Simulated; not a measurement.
Species: W14+. Configuration: [Kr] 4d10 4f12 5s2.

All-electron calculation, scalar-relativistic Kohn-Sham, LDA (Slater exchange, Perdew-Wang correlation), spin-polarised, spherical densities, finite nucleus; open shells are filled with parallel spins first (spin-orbit coupling, left out, can overturn this in heavy ions); Fermi nuclear charge, rms radius 5.3658 fm. Program: a radial shooting solver on a logarithmic mesh with Libxc functionals.

Energy parts (hartree):
total: -16064.5913
kinetic: 17696.4810
electron-nucleus: -39079.1518
Hartree: 5620.6816
exchange-correlation: -302.6021

Orbitals (lengths in bohr, moments of r in powers of bohr):
| orbital | occ. | eigenvalue (hartree) | <r^2> | <r^4> |
|---|---|---|---|---|
| 1s up | 1 | -2561.728 | 0.0004637 | 5.832e-07 |
| 1s down | 1 | -2561.728 | 0.0004637 | 5.832e-07 |
| 2s up | 1 | -451.1356 | 0.007129 | 0.00008770 |
| 2s down | 1 | -451.1330 | 0.007129 | 0.00008769 |
| 2p up | 3 | -396.1719 | 0.005893 | 0.00006876 |
| 2p down | 3 | -396.1699 | 0.005893 | 0.00006876 |
| 3s up | 1 | -112.1133 | 0.04629 | 0.003225 |
| 3s down | 1 | -112.0625 | 0.04626 | 0.003222 |
| 3p up | 3 | -95.82594 | 0.04701 | 0.003463 |
| 3p down | 3 | -95.77506 | 0.04698 | 0.003459 |
| 3d up | 5 | -77.02739 | 0.03896 | 0.002673 |
| 3d down | 5 | -76.98769 | 0.03893 | 0.002668 |
| 4s up | 1 | -31.39644 | 0.2256 | 0.07346 |
| 4s down | 1 | -31.30871 | 0.2257 | 0.07356 |
| 4p up | 3 | -26.00676 | 0.2550 | 0.09601 |
| 4p down | 3 | -25.92195 | 0.2552 | 0.09622 |
| 4d up | 5 | -19.16129 | 0.2901 | 0.1323 |
| 4d down | 5 | -19.07907 | 0.2906 | 0.1329 |
| 4f up | 7 | -11.48839 | 0.3512 | 0.2325 |
| 4f down | 5 | -11.40634 | 0.3535 | 0.2361 |
| 5s up | 1 | -12.09467 | 0.9937 | 1.358 |
| 5s down | 1 | -12.05440 | 0.9975 | 1.368 |

The highest occupied level is 4f down at -310.38 eV. Summed over all electrons, <r^2> = 11.92 bohr^2, which gives a Langevin (diamagnetic) susceptibility term of -9.44 x 10^-6 cm^3/mol. The electron density at the nucleus is 1.51e+06 e/bohr^3 (large components only). The spin density at the nucleus is -1.84 e/bohr^3 (1s 0.04, 2s -1.55, 3s -11.75, 4s 4.71, 5s 6.71). For comparison, the ionisation energy in NIST's Atomic Spectra Database is 325 eV (semi-empirical). In exact Kohn-Sham theory the highest level is minus the ionisation energy, but local and semilocal functionals leave it too shallow, through self-interaction and a potential that decays too fast; potentials with the right tail come closer. Spin moment in Bohr magnetons: 2. The density falls to 0.001 e/bohr^3 at r = 1.93 bohr.

Timing: the calculation behind this took 0.3 s of wall time on one thread (processor not recorded).
